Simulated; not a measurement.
## A relaxation, step by step

C₃H₁₃NSi, singlet, PBE0-D4/def2-TZVP. Settings:

```yaml
hamiltonian: {xc: pbe0, dispersion: d4}
relax: {f_tol: 0.005, max_steps: 200}
```

Start, a step off a saddle point along its unstable mode:

```
18
angstrom
Si -0.1428 0.5939 -0.0418
C 0.2151 -1.6485 0.0467
C -0.5330 0.4525 -1.8564
C -1.3393 0.4600 1.3783
H 0.0267 2.1657 -0.0141
H 1.6363 -0.4260 0.4721
N 1.7360 0.4678 0.4592
H 0.8388 -2.1418 -0.7309
H -0.8177 -1.9238 -0.1672
H 0.4841 -2.1986 0.9821
H -1.2300 1.2331 -2.1630
H 0.3851 0.5886 -2.4368
H -0.9312 -0.5333 -2.0794
H -0.7805 0.4066 2.3191
H -2.0039 1.3212 1.4320
H -1.9068 -0.4647 1.2857
H 1.9742 0.8631 1.3638
H 2.3887 0.7841 -0.2493
```

```
               step  energy less the last (meV)  largest force component (eV/Å)
                  1                      2469.1                           7.708
                  4                      1305.6                           1.105
                  7                       834.7                           0.667
                 10                       294.2                           0.458
                 13                        93.0                           0.262
16 (rejected trial)                        73.5                           0.868
                 19                        53.6                           0.416
                 22                        43.1                           0.097
                 25                        32.2                           0.254
                 28                        21.0                           0.036
                 31                        10.7                           0.136
                 34                         2.4                           0.153
                 37                         0.5                           0.031
                 40                         0.1                           0.009
                 43                         0.0                           0.004
                 45                         0.0                           0.002
```

Step 28, positions (Å) and forces (eV/Å):

```
atom       x       y       z      Fx      Fy      Fz
 Si1  -0.521   0.214  -0.397   0.023   0.021  -0.002
  C2   0.247  -1.487  -0.269  -0.001   0.011  -0.002
  C3  -1.477   0.402  -1.997  -0.007  -0.001  -0.010
  C4  -1.631   0.547   1.073   0.007   0.002   0.004
  H5   0.573   1.242  -0.408  -0.013  -0.036   0.012
  H6   3.766  -0.217   1.165  -0.015  -0.011   0.004
  N7   2.890   0.159   1.506   0.036   0.011   0.020
  H8   0.874  -1.704  -1.138   0.001  -0.001   0.004
  H9  -0.529  -2.257  -0.216   0.002   0.002  -0.002
 H10   0.869  -1.558   0.626   0.001   0.003  -0.010
 H11  -1.912   1.401  -2.082  -0.002  -0.003   0.000
 H12  -0.828   0.245  -2.862  -0.003  -0.002  -0.001
 H13  -2.292  -0.326  -2.054  -0.004  -0.002   0.001
 H14  -1.079   0.447   2.011   0.004   0.003  -0.004
 H15  -2.054   1.554   1.034   0.004  -0.001   0.001
 H16  -2.462  -0.164   1.097   0.005   0.000   0.001
 H17   3.121   0.875   2.185  -0.016  -0.014  -0.009
 H18   2.444   0.626   0.726  -0.023   0.017  -0.006
```

Last step (45):

```
atom    x (Å)    y (Å)    z (Å)
 Si1  -0.3937   0.1527  -0.5600
  C2   0.2752  -1.5938  -0.5289
  C3  -1.6196   0.3717  -1.9615
  C4  -1.1786   0.5815   1.0827
  H5   0.7462   1.0955  -0.8042
  H6   3.3244  -0.1521   1.6473
  N7   2.4374   0.3239   1.7575
  H8   0.7828  -1.8469  -1.4631
  H9  -0.5326  -2.3159  -0.3796
 H10   0.9856  -1.7030   0.2942
 H11  -1.9968   1.3967  -2.0006
 H12  -1.1604   0.1463  -2.9274
 H13  -2.4768  -0.2957  -1.8347
 H14  -0.4509   0.4472   1.8866
 H15  -1.5319   1.6156   1.1019
 H16  -2.0341  -0.0690   1.2855
 H17   2.5539   1.0017   2.5008
 H18   2.2698   0.8438   0.9037
```

Time: 65 s of wall clock on 4 CPU threads of an AMD EPYC 7R13 and a share of one NVIDIA H100; the host was shared. Peak host memory: 0.91 GiB.
